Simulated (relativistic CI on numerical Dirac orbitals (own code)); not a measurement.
Level scheme of Fm⁴⁸⁺

Calculated at this level of theory: Dirac-Coulomb-Breit CI, separate exchange-only KLI orbitals for each configuration, model QED, unscaled Slater integrals (own radial code, finite nucleus).

Configuration list (outside the closed core [Ar] 3d10 4p6 4d10): 4s2 4f6, 4s2 4f5 5s, 4s2 4f5 5p, 4s 4f7, 4s2 4f5 6s. Levels of other configurations are missing.

The lowest level is 4s2 4f6 3P_0, with 43 % of that term; Hund's rules for 4s2 4f6 give 7F with J = 0, of which the calculation keeps J, while another term leads.

```csv
No.,Configuration,Term,J,E (eV),%,Landé g,Lifetime (s)
1,4s2 4f6,3P,0,0.0000,43,,
2,4s2 4f6,5D,1,17.3397,54,1.493,9.39e-06
3,4s2 4f6,7F,2,25.4206,28,1.272,1.01e-04
4,4s2 4f6,3H,6,26.1302,21,1.045,
5,4s2 4f6,7F,3,28.9441,20,1.175,1.38e-03
6,4s2 4f6,5G,4,31.3795,16,1.142,4.84e-03
7,4s2 4f6,5G,5,31.9249,16,1.116,9.40e-04
8,4s2 4f6,7F,0,37.9885,57,,3.26e-06
9,4s2 4f6,7F,2,40.1410,24,1.200,4.95e-06
10,4s2 4f6,5G,6,42.5482,27,1.093,1.02e-05
11,4s2 4f6,7F,3,43.4218,37,1.152,9.61e-06
12,4s2 4f6,7F,1,45.2905,32,1.158,6.88e-06
13,4s2 4f6,7F,4,45.8693,35,1.124,1.26e-05
14,4s2 4f6,5L,7,46.0081,30,1.034,1.30e-05
15,4s2 4f6,7F,5,46.7109,28,1.102,1.26e-05
16,4s2 4f6,3M,10,48.3363,33,1.038,
17,4s2 4f6,3H,5,48.6753,19,1.031,1.09e-05
18,4s2 4f6,5D,2,48.9929,28,1.086,1.57e-05
19,4s2 4f6,3K,8,49.4788,24,1.029,3.11e-03
20,4s2 4f6,3F,3,50.6063,22,1.037,3.18e-05
21,4s2 4f6,5H,4,50.8494,22,1.015,3.76e-05
22,4s2 4f6,5G,2,51.5169,28,1.099,6.29e-06
23,4s2 4f6,3M,9,51.9248,29,1.043,2.98e-03
24,4s2 4f6,3H,6,52.2098,17,1.055,9.38e-05
25,4s2 4f6,3G,4,52.8680,23,1.033,3.37e-05
26,4s2 4f6,3H,5,53.5564,26,1.065,1.88e-05
27,4s2 4f6,5G,3,53.6682,20,1.029,6.99e-06
28,4s2 4f6,3I,6,54.0654,27,1.053,2.19e-05
29,4s2 4f6,3K,7,54.6012,26,1.029,1.74e-04
30,4s2 4f6,5I,6,55.0907,19,1.061,2.95e-05
31,4s2 4f6,3L,8,55.0988,28,1.029,5.45e-04
32,4s2 4f6,3H,4,56.4596,25,0.974,9.61e-06
33,4s2 4f6,3I,7,58.3122,21,1.087,1.41e-04
34,4s2 4f6,5D,0,58.4696,61,,1.39e-05
35,4s2 4f6,3H,5,58.7159,25,1.016,3.37e-05
36,4s2 4f6,5G,2,59.1508,31,0.911,3.77e-05
37,4s2 4f6,3F,3,59.5300,19,1.092,2.71e-05
38,4s2 4f6,3K,8,61.0976,37,1.104,1.29e-04
39,4s2 4f6,3F,4,61.4757,30,1.171,1.60e-05
40,4s2 4f6,3F,4,62.8472,32,1.149,1.48e-05
41,4s2 4f6,7F,6,62.8566,21,1.081,6.06e-06
42,4s2 4f6,3G,5,63.3106,29,1.140,2.67e-05
43,4s2 4f6,3D,1,63.3376,29,0.970,2.94e-06
44,4s2 4f6,3F,3,63.8039,25,1.133,3.59e-06
45,4s2 4f6,3K,6,65.0038,20,1.045,1.25e-05
```

Energies count from the lowest computed level; lifetimes are radiative, by E1, M1, E2, M2 decay to levels of this space only; some are left blank where a channel outside the calculation adds to the decay or the decay crosses a small, uncertain gap.

The mean weight of the leading LS term, summed over parents, in these 45 levels is 28 %, and that of the leading jj configuration (from the same eigenvectors) 85 %, so jj coupling describes them better and the LS labels are nominal.

At this charge energies of transitions that change n are usually good to better than 1 %, and those within a shell (Δn = 0) to a few per cent.

LS names give the leading component of a level, which can be under half, so a name can repeat, a term be missing and a line seem to break the LS rules.

Time and hardware: the run behind this took 1.7 s of wall time on one thread (processor not recorded).
